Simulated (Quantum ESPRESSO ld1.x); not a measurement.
The numbers below are computed, except where a source is named.
All-electron atom: the iridium ion Ir+ in [Xe] 4f14 5d7 6s1. Code: ld1.x of Quantum ESPRESSO 7.5. Model: Dirac Kohn-Sham, BLYP, spin-unpolarised, spherical densities, point nucleus; open shells fill j = l - 1/2 first.

X-ray form factor f0, the Fourier transform of the density (f0(0) = 76):

sin(theta)/lambda (1/angstrom),f0 (electrons)
0.05,75.059
0.1,72.528
0.15,69.054
0.2,65.231
0.25,61.418
0.3,57.784
0.4,51.245
0.5,45.680
0.6,40.944
0.8,33.274
1,27.329
1.25,21.902
1.5,18.346
2,14.420

Timing: the run behind this took 0.87 s (wall time) on one thread (processor not recorded).
